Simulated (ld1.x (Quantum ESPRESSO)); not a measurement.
# holmium: excitation energies, all-electron against PAW

```
Element                 : holmium (Ho)
Generator               : ld1.x (Quantum ESPRESSO) 7.5
Type                    : PAW
Functional              : LDA (PZ)
Relativity              : scalar-relativistic
Frozen core             : [Kr] 4d10
Valence charge          : 21
Reference configuration : 4f11 5s2 5p6 5d0 6s1 6p0 (charge +1)
Partial waves           : 5s (bound): rcut 1.75, rcutus 2.10 bohr; 6s (bound): rcut 1.75, rcutus 2.10 bohr; 5p (bound): rcut 2.45, rcutus 2.65 bohr; 6p (bound, empty): rcut 2.45, rcutus 2.65 bohr; 5d (bound, empty): rcut 2.85, rcutus 3.50 bohr; 5d channel at 1.6 Ry: rcut 2.85, rcutus 3.50 bohr; 4f (bound): rcut 1.40, rcutus 1.50 bohr; 4f channel at 0.8 Ry: rcut 1.40, rcutus 1.50 bohr
Local potential         : all-electron potential smoothed inside 2.20 bohr (lloc = -1)
Core correction         : Bessel-smoothed model core, default radius (core density twice the valence density)
Augmentation charge     : BESSEL, radius 1.55 bohr
```

Energies are relative to the spin-unpolarised reference configuration 4f11 5s2 5p6 5d0 6s1 6p0; without spin polarisation the order of configurations can differ from experiment. Spin-polarised rows fill each open shell by Hund’s rule, majority spin first. Not all tests gave a result: 1 of 9 tests not solved or not reliable. Left out of the table: 4f10 5s2 5p6 5d0 6s0 6p0 (solver errors, printed error -3789 eV).

Its overlap operator is not positive definite in a basis up to 400 Ry (lowest eigenvalue p -3.56), so the file is unfit for use: the generalised eigenproblem breaks down once the basis is large enough, and its test numbers describe a broken file.

```csv
valence configuration,charge,ΔE all-electron (eV),error AE − PS (meV)
4f11 5s2 5p6 5d0 6s2 6p0,0,-6.528,+2.7
4f11 5s2 5p6 5d0 6s0 6p0,+2,12.021,-5.4
4f11 5s2 5p5 5d0 6s2 6p0,+1,24.867,-54
4f11 5s2 5p6 5d0.5 6s1.5 6p0,0,-5.142,-3.3
4f11 5s2 5p6 5d0 6s1 6p1,0,-3.684,-1.6
4f11 5s2 5p6 5d1 6s1 6p0,0,-3.729,-11
4f11 5s2 5p6 5d0 6s1 6p0 (spin-polarised),+1,-1.794,-5.4
4f11 5s2 5p6 5d0 6s2 6p0 (spin-polarised),0,-8.091,-2.9
```

Levels in the configuration 4f11 5s2 5p6 5d0 6s2 6p0 (spin-polarised):

```tsv
level	all-electron (eV)	pseudo (eV)
4f up	-4.295	-4.298
5s up	-51.074	-51.074
5p up	-26.400	-26.399
6s up	-3.986	-3.987
4f down	-2.213	-2.223
5s down	-49.891	-49.891
5p down	-25.545	-25.541
6s down	-3.906	-3.906
```

The ghost test of this file was not conclusive.

Cost: the run behind this took 4.9 s on one thread (processor not recorded).
